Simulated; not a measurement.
A set of 12 reactions (hydrolysis), with CCSD(T)/CBS values in kJ/mol:

```tsv
reaction	ΔE
`[SiH3]/N=[CH]\[SnH3]` + H₂O → `O/C=N/[SiH3]` + `[SnH4]`	-31.4
`CCCCC(N)=O` + H₂O → `NC(=O)CO` + `CCC`	49.7
`BC[O][Al]([F])[SH]` + H₂O → `[OH][Al]([F])[SH]` + `BCO`	-1.2
`CC1(O)C=N1` + H₂O → `OC1(O)C=N1` + CH₄	20.8
`N[Si](O)(O)C=O` + H₂O → `N[Si](O)(O)O` + `C=O`	-127.2
`C[Se][Ti]([F])([F])[Se]C` + H₂O → `C[Se][Ti]([OH])([F])[F]` + `C[SeH]`	-11.7
`O=[C](O)[GaH2]` + H₂O → `O=C(O)O` + `[GaH3]`	2.0
`O=CO[SiH2]CO` + H₂O → `OC[SiH2]O` + `O=CO`	-0.1
`[OH][In]([Cl])[Br]` + H₂O → `[OH][In]([OH])[Br]` + HCl	86.2
`CCCCCCCCCCC` + H₂O → `CCCCCCCCO` + `CCC`	49.3
`C[Se]C=N` + H₂O → `N=CO` + `C[SeH]`	-10.9
`CCC[SiH2]S` + H₂O → `O[SiH2]S` + `CCC`	-98.9
```

Computed with an electronic-structure code on PBE0-D4/def2-TZVP structures; ΔE is electronic, products minus reactants. CBS: MP2 limit from def2 TZ/QZ plus the TZ coupled-cluster correction, frozen cores. This one scheme is used for every species. Double bonds are as drawn, so ΔE can hold a change between cis and trans. Functionals use def2-TZVPP. B3LYP here is the variant with VWN-RPA as its local correlation; programs differ in this. Elements past krypton have def2 core potentials. For Br, Ga, In, Se, Sn, Ti outer-core shells are correlated without core-valence functions, which leaves a few kJ/mol of doubt a bond. Scalar relativity is left out up to krypton. One conformer a species, not always the lowest. Close contacts that the SMILES don't draw, and that count in the energies: O···B 1.68 Å in `BCO`.

(1) Give the mean, mean absolute and largest difference (level minus CCSD(T)/CBS, kJ/mol) for: PBE-D4, B3LYP-D4, ωB97X-V, ωB97M-V, B2PLYP, PBE, HF/def2-TZVPP, MP2/def2-TZVPP, SCS-MP2/def2-TZVPP, CCSD(T)/def2-TZVPP, HF/def2-QZVPP, MP2/def2-QZVPP, HF/CBS(def2), CCSD/CBS(def2). (Best estimate.)

The largest T1 diagnostic in the set is 0.022, for `C[Se][Ti]([OH])([F])[F]` (customary mark 0.02).

CCSD(T)/CBS is a level of theory with its own doubt, and the functionals carry their triple-zeta basis error, so these figures describe this set and don't rank the functionals.

Answers

(1) The calculation gave: 
```json
{"level": "PBE-D4", "mean": "-6.6", "mean absolute": "9.6", "largest": "-17.5"}
{"level": "B3LYP-D4", "mean": "-7.5", "mean absolute": "8.7", "largest": "-15.2"}
{"level": "ωB97X-V", "mean": "-11.5", "mean absolute": "11.5", "largest": "-25.8"}
{"level": "ωB97M-V", "mean": "-9.4", "mean absolute": "9.7", "largest": "-20.4"}
{"level": "B2PLYP", "mean": "-10.1", "mean absolute": "10.1", "largest": "-19.7"}
{"level": "PBE", "mean": "-11.2", "mean absolute": "13.0", "largest": "-23.6"}
{"level": "HF/def2-TZVPP", "mean": "-20.0", "mean absolute": "26.8", "largest": "-45.6"}
{"level": "MP2/def2-TZVPP", "mean": "-1.4", "mean absolute": "4.1", "largest": "9.0"}
{"level": "SCS-MP2/def2-TZVPP", "mean": "-5.4", "mean absolute": "5.4", "largest": "-11.0"}
{"level": "CCSD(T)/def2-TZVPP", "mean": "-5.0", "mean absolute": "5.0", "largest": "-10.2"}
{"level": "HF/def2-QZVPP", "mean": "-19.4", "mean absolute": "26.3", "largest": "-45.5"}
{"level": "MP2/def2-QZVPP", "mean": "1.7", "mean absolute": "3.8", "largest": "12.7"}
{"level": "HF/CBS(def2)", "mean": "-19.3", "mean absolute": "26.3", "largest": "-45.5"}
{"level": "CCSD/CBS(def2)", "mean": "-2.3", "mean absolute": "3.4", "largest": "-12.5"}
```

Wall-clock times of runs on species here (2 to 35 atoms): PBE0-D4/def2-TZVPP single point (34 runs), 0.2 to 22 s each on 2 to 11 threads, plus one NVIDIA H100 GPU for 6 of the runs; B3LYP-D4/def2-TZVPP single point (34 runs), 0.25 to 27 s each on 2 to 11 threads, plus one NVIDIA H100 GPU for 6 of the runs; B97M-V/def2-TZVPP single point (27 runs), 0.55 to 26 s each on 2 to 11 threads, plus one NVIDIA H100 GPU for 4 of the runs; wB97M-V/def2-TZVPP single point (34 runs), 0.55 to 32 s each on 2 to 11 threads, plus one NVIDIA H100 GPU for 6 of the runs; PBE0-D4/def2-TZVP relaxation (34 runs), 0.65 s to 2 min each on 2 to 11 threads, plus one NVIDIA H100 GPU for 7 of the runs; PBE0-D4/def2-TZVP vibrational analysis (24 runs), 0.8 s to 3.9 min each on 2 to 4 threads, plus one NVIDIA H100 GPU for one of the runs. They ran on various AMD EPYC, Arm Neoverse and Intel Xeon processors (where recorded). Some hosts and some GPUs were shared, so the times are rough. The program was a development build.
